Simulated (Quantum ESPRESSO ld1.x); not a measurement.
ld1.x (Quantum ESPRESSO 7.5) input

```
 &input
    zed=88.0,
    iswitch=1,
    rel=1,
    dft='SLA-NOC',
    config='[Rn] 7s1 6d0 7p0',
    prefix='ld1',
    max_out_wfc=37,
    file_charge='ld1.rho',
 /
```

Output:

```
     Program LD1 v.7.5 starts

     --------------------------- All-electron run ----------------------------

     scalar relativistic calculation

     atomic number is 88.00
     dft =SLA-NOC   lsd =0 sic =0 latt =0  beta=0.20 tr2=1.0E-14
     Exchange-correlation= SLA-NOC
                           (   1   0   0   0   0   0   0)
     mesh =2137 r(mesh) = 100.55081 a.u. xmin = -8.00 dx = 0.00800
     1 Ry =  13.60569312 eV, c = 137.03599908

     n l     nl                  e(Ry)          e(Ha)          e(eV)
     1 0     1S 1( 2.00)     -7656.1909     -3828.0954   -104167.7835
     2 0     2S 1( 2.00)     -1407.3215      -703.6608    -19147.5849
     2 1     2P 1( 6.00)     -1185.7257      -592.8628    -16132.6196
     3 0     3S 1( 2.00)      -349.2674      -174.6337     -4752.0248
     3 1     3P 1( 6.00)      -287.0543      -143.5271     -3905.5726
     4 0     4S 1( 2.00)       -85.8372       -42.9186     -1167.8741
     4 1     4P 1( 6.00)       -65.4884       -32.7442      -891.0156
     3 2     3D 1(10.00)      -229.4185      -114.7092     -3121.3973
     5 0     5S 1( 2.00)       -18.1252        -9.0626      -246.6062
     5 1     5P 1( 6.00)       -12.0312        -6.0156      -163.6923
     4 2     4D 1(10.00)       -43.7955       -21.8978      -595.8685
     6 0     6S 1( 2.00)        -2.9040        -1.4520       -39.5111
     5 2     5D 1(10.00)        -5.3951        -2.6975       -73.4040
     4 3     4F 1(14.00)       -20.3318       -10.1659      -276.6288
     6 1     6P 1( 6.00)        -1.5474        -0.7737       -21.0537
     7 0     7S 1( 1.00)        -0.5221        -0.2610        -7.1033
     6 2     6D 1( 0.00)        -0.3923        -0.1962        -5.3380
     7 1     7P 1( 0.00)        -0.3047        -0.1523        -4.1455

     final scf error:  8.2E-15 reached in  25 iterations

     Etot =  -49904.164799 Ry,  -24952.082400 Ha, -678980.751820 eV

     Ekin =   57741.925754 Ry,   28870.962877 Ha,  785618.922139 eV
     Encl = -125576.475159 Ry,  -62788.237580 Ha,-1708554.984481 eV
     Eh   =   18758.605425 Ry,    9379.302712 Ha,  255223.828823 eV
     Exc  =    -828.220819 Ry,    -414.110410 Ha,  -11268.518302 eV

     normalization and overlap integrals

     s(1S/1S) =  1.000000  <r> =   0.0146  <r2> =    0.0003  r(max) =   0.0088
     s(1S/2S) = -0.048483
     s(1S/3S) = -0.021236
     s(1S/4S) = -0.010711
     s(1S/5S) = -0.005232
     s(1S/6S) = -0.002235
     s(1S/7S) = -0.000792
     s(2S/2S) =  1.000000  <r> =   0.0612  <r2> =    0.0045  r(max) =   0.0515
     s(2S/3S) = -0.013881
     s(2S/4S) = -0.006660
     s(2S/5S) = -0.003216
     s(2S/6S) = -0.001370
     s(2S/7S) = -0.000486
     s(2P/2P) =  1.000000  <r> =   0.0564  <r2> =    0.0039  r(max) =   0.0436
     s(2P/3P) = -0.010592
     s(2P/4P) = -0.004834
     s(2P/5P) = -0.002216
     s(2P/6P) = -0.000832
     s(2P/7P) = -0.000276
     s(3S/3S) =  1.000000  <r> =   0.1579  <r2> =    0.0285  r(max) =   0.1458
     s(3S/4S) = -0.004922
     s(3S/5S) = -0.002287
     s(3S/6S) = -0.000967
     s(3S/7S) = -0.000342
     s(3P/3P) =  1.000000  <r> =   0.1612  <r2> =    0.0302  r(max) =   0.1482
     s(3P/4P) = -0.004071
     s(3P/5P) = -0.001796
     s(3P/6P) = -0.000670
     s(3P/7P) = -0.000222
     s(4S/4S) =  1.000000  <r> =   0.3440  <r2> =    0.1335  r(max) =   0.3271
     s(4S/5S) = -0.001654
     s(4S/6S) = -0.000683
     s(4S/7S) = -0.000241
     s(4P/4P) =  1.000000  <r> =   0.3690  <r2> =    0.1546  r(max) =   0.3460
     s(4P/5P) = -0.001325
     s(4P/6P) = -0.000484
     s(4P/7P) = -0.000160
     s(3D/3D) =  1.000000  <r> =   0.1463  <r2> =    0.0250  r(max) =   0.1204
     s(3D/4D) = -0.002992
     s(3D/5D) = -0.001137
     s(3D/6D) = -0.000265
     s(5S/5S) =  1.000000  <r> =   0.7311  <r2> =    0.5977  r(max) =   0.6884
     s(5S/6S) = -0.000437
     s(5S/7S) = -0.000152
     s(5P/5P) =  1.000000  <r> =   0.8257  <r2> =    0.7659  r(max) =   0.7639
     s(5P/6P) = -0.000301
     s(5P/7P) = -0.000099
     s(4D/4D) =  1.000000  <r> =   0.3845  <r2> =    0.1703  r(max) =   0.3516
     s(4D/5D) = -0.000932
     s(4D/6D) = -0.000214
     s(6S/6S) =  1.000000  <r> =   1.6721  <r2> =    3.1286  r(max) =   1.5199
     s(6S/7S) = -0.000080
     s(5D/5D) =  1.000000  <r> =   0.9970  <r2> =    1.1329  r(max) =   0.8822
     s(5D/6D) = -0.000125
     s(4F/4F) =  1.000000  <r> =   0.3878  <r2> =    0.1774  r(max) =   0.3069
     s(6P/6P) =  1.000000  <r> =   2.0931  <r2> =    4.9449  r(max) =   1.8270
     s(6P/7P) = -0.000047
     s(7S/7S) =  1.000000  <r> =   4.3530  <r2> =   21.2145  r(max) =   3.8446
     s(6D/6D) =  1.000000  <r> =   3.6982  <r2> =   15.9824  r(max) =   2.9057
     s(7P/7P) =  1.000000  <r> =   5.8322  <r2> =   38.1152  r(max) =   5.1689

     ------------------------ End of All-electron run ------------------------
```

Run on one thread of a shared host, so times are rough (Intel(R) Xeon(R) Processor @ 2.60GHz): 0.71 s of CPU time, 0.74 s wall, 25 iterations on 2137 mesh points.
